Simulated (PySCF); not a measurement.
Compound: CH6GeOSi.
Cartesian coordinates in Å at the PBE0-D3(BJ)/def2-SVP level; atoms count from 1:
```xyz
10
CH6GeOSi angstrom
O      1.398   -1.755   -0.187
C      1.758   -0.605   -0.225
Si     0.486    0.849   -0.064
Ge    -1.627   -0.209    0.206
H      2.851   -0.366   -0.358
H      0.579    1.697   -1.295
H      0.879    1.698    1.105
H     -1.921   -1.093   -1.017
H     -1.607   -1.077    1.474
H     -2.746    0.841    0.340
```

Method: PySCF, PBE0-D3(BJ)/def2-SVP geometry optimisation, gas phase.

Masses are those of the commonest isotopes; rigid-rotor values at the optimised geometry. The values belong to one conformer with, in the numbering `[O:1]=[CH:2][SiH2:3][GeH3:4]`, O1–C2–Si3–Ge4 0°.

Task: What are A, B and C (cm⁻¹)?

Result: Ia = 84.26, Ib = 276.19, Ic = 348.21 u·Å²; 505379 MHz·u·Å²/I gives 5998, 1830 and 1451 MHz, that is A = 0.20006, B = 0.06104, C = 0.04841 cm⁻¹.

Task: Classify the top.

Result: An asymmetric top; Ray's κ = -0.834.

Task: Is it planar, by Δ = Ic − Ia − Ib?

Result: Not planar: Δ = Ic − Ia − Ib = -12.25 u·Å². For a rigid frame Δ = −2 Σ m c², so Σ m c² = 6.12 u·Å² lies off the ab plane, practically all of it from hydrogen. The atom farthest from that plane is 1.26 Å away.

Task: Give the other two planar moments, Paa and Pbb, and the rms extents of the mass along the axes.

Result: Paa = Σ m a² = (Ib + Ic − Ia)/2 = 270.07 and Pbb = Σ m b² = (Ia + Ic − Ib)/2 = 78.14 u·Å². With the mass M = 135.94 u, the rms extents √(P/M) along a, b and c are 1.41, 0.76, 0.21 Å.

Task: Which lines would a microwave search look for?

Result: The dipole components are |μa| = 0.16 D, |μb| = 1.86 D, |μc| = 0.00 D; the mirror of this Cs structure is the ab plane, so μc vanishes by symmetry (the 0.01 D computed is a residue) and there are no c-type lines. The squared components, which scale the intensities, stand as 0.01 : 1.00 (a : b). Some of the stronger lines:

```
type  branch         J(Ka,Kc)    MHz  lower level (cm⁻¹)
   a       Q  2(1,1) ← 2(1,2)   1135               0.455
   b       R  2(0,2) ← 1(1,1)   2370               0.248
   b       Q  1(1,0) ← 1(0,1)   4546               0.109
   b       Q  2(1,1) ← 2(0,2)   4949               0.328
   b       Q  3(1,2) ← 3(0,3)   5599               0.653
   b       R  3(0,3) ← 2(1,2)   5932               0.455
   a       R  2(0,2) ← 1(0,1)   6538               0.109
   b       R  1(1,1) ← 0(0,0)   7449               0.000
   b       R  2(1,2) ← 1(0,1)  10352               0.109
   b       Q  3(2,1) ← 3(1,2)  12075               0.839
   b       Q  2(2,0) ← 2(1,1)  12528               0.493
   b       R  3(1,3) ← 2(0,2)  13075               0.328
   b       Q  2(2,1) ← 2(1,2)  13639               0.455
   b       Q  3(2,2) ← 3(1,3)  14222               0.764
   b       R  2(2,1) ← 1(1,0)  19445               0.261
   b       R  2(2,0) ← 1(1,1)  19848               0.248
   b       Q  3(3,0) ← 3(2,1)  21679               1.242
   b       Q  3(3,1) ← 3(2,2)  21801               1.238
   b       R  3(2,2) ← 2(1,1)  22347               0.493
   b       R  3(2,1) ← 2(1,2)  23605               0.455
   b       R  3(3,1) ← 2(2,0)  31620               0.911
   b       R  3(3,0) ← 2(2,1)  31645               0.910
```

Stationary, but not proved a minimum. These are rigid-rotor constants of the computed structure; measured ground-state constants (B0) also hold zero-point vibration. A rigid rotor knows nothing of internal rotation, which can split or shift real lines.

The PBE0-D3(BJ)/def2-SVP geometry optimisation behind this (10 atoms in its input) took 29 s on one thread of Arm Neoverse V2, with a peak memory of 0.44 GiB. The host was shared, so the time is rough.
